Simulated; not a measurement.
Rg101+, configuration [Ne] (not the ground configuration).

Method: Dirac Kohn-Sham, LDA (Slater exchange, Perdew-Wang correlation), spin-unpolarised, spherical densities, finite nucleus; Fermi nuclear charge, rms radius 6.05 fm (estimated from 0.836 A^(1/3) + 0.57 fm); computed with a radial shooting solver on a logarithmic mesh with Libxc functionals.

Energy parts (eV):
total: -783406.22
kinetic: 1224670.32
electron-nucleus: -2041390.34
Hartree: 39806.06
exchange-correlation: -6492.26

Orbitals (lengths in bohr, moments of r in powers of bohr; r(max) is where P^2 peaks):
| orbital | occ. | eigenvalue (eV) | r(max) | <r> |
|---|---|---|---|---|
| 1s1/2 | 2 | -198950.2 | 0.005413 | 0.009992 |
| 2s1/2 | 2 | -49334.95 | 0.03504 | 0.04052 |
| 2p1/2 | 2 | -48599.15 | 0.02290 | 0.03144 |
| 2p3/2 | 4 | -37995.91 | 0.03453 | 0.04420 |
| 3s1/2 | 0 | -20019.37 | 0.09702 | 0.1013 |
| 3p1/2 | 0 | -19766.02 | 0.08767 | 0.09283 |
| 3p3/2 | 0 | -16753.74 | 0.1076 | 0.1120 |

The highest occupied level is 2p3/2 at -37996 eV. The electron density at the nucleus is 2.988e+07 e/bohr^3. The density falls to 0.001 e/bohr^3 at r = 0.21 bohr.

The calculation behind this took 0.06 s of wall time on one thread (processor not recorded).
